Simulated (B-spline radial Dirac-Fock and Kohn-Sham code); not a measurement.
# Conversion-electron coefficients: U, 213 keV

Z = 92 (uranium), transition energy 213 keV. The computed values come from a radial atomic solver: a Dirac-Hartree-Slater potential of the neutral atom with a Latter tail (no hole, which puts coefficients of high multipoles low close above an edge), finite nucleus with surface currents. Subshells that would emit electrons below 1 keV are left out.

The run's input, task.json:

```json
{"items": [{
  "Z": 92,
  "q": 0,
  "cfg": [[1, 0, 2], [2, 0, 2], [2, 1, 6], [3, 0, 2], [3, 1, 6], [3, 2, 10], [4, 0, 2], [4, 1, 6], [4, 2, 10], [4, 3, 14], [5, 0, 2], [5, 1, 6], [5, 2, 10], [5, 3, 3], [6, 0, 2], [6, 1, 6], [6, 2, 1], [7, 0, 2]],
  "A": 238,
  "rrms": 5.8571,
  "do": "conversion",
  "gamma": [213.0],
  "edges": {"K": 115606.0, "L1": 21757.0, "L2": 20948.0, "L3": 17166.0, "M1": 5548.0, "M2": 5182.0, "M3": 4303.0, "M4": 3728.0, "M5": 3552.0, "N1": 1439.0, "N2": 1271.0, "N3": 1043.0, "N4": 778.3, "N5": 736.2, "N6": 388.2, "N7": 377.4, "O1": 321.0, "O2": 257.0, "O3": 192.0, "O4": 102.8, "O5": 94.2}
}]}
```

Command: `python xray2_run.py task.json out`

| subshell | electron energy (keV) | E1 | E3 | E4 | M1 | M4 |
| --- | --- | --- | --- | --- | --- | --- |
| K | 97.39 | 0.0670 | 0.311 | 0.718 | 2.07 | 34.5 |
| L1 | 191.24 | 0.00868 | 0.288 | 2.17 | 0.358 | 42.2 |
| L2 | 192.05 | 0.00304 | 2.96 | 25.3 | 0.0458 | 11.0 |
| L3 | 195.83 | 0.00213 | 1.08 | 8.23 | 0.00193 | 64.8 |
| M1 | 207.45 | 0.00201 | 0.0890 | 0.728 | 0.0857 | 13.1 |
| M2 | 207.82 | 0.000755 | 0.841 | 7.62 | 0.0123 | 3.45 |
| M3 | 208.70 | 0.000559 | 0.315 | 2.47 | 0.000530 | 21.6 |
| M4 | 209.27 | 2.28e-05 | 0.00840 | 0.383 | 2.22e-05 | 0.533 |
| M5 | 209.45 | 2.46e-05 | 0.00925 | 0.266 | 1.34e-05 | 0.682 |
| total |  | 0.0854 | 6.35 | 52.0 | 2.61 | 206 |

**Question.** For a pure M4 transition, what fraction of decays emits a photon?

**Answer.** 1/(1 + α) = 0.00482 with the total α = 206; the total includes the outer subshells that are not listed.
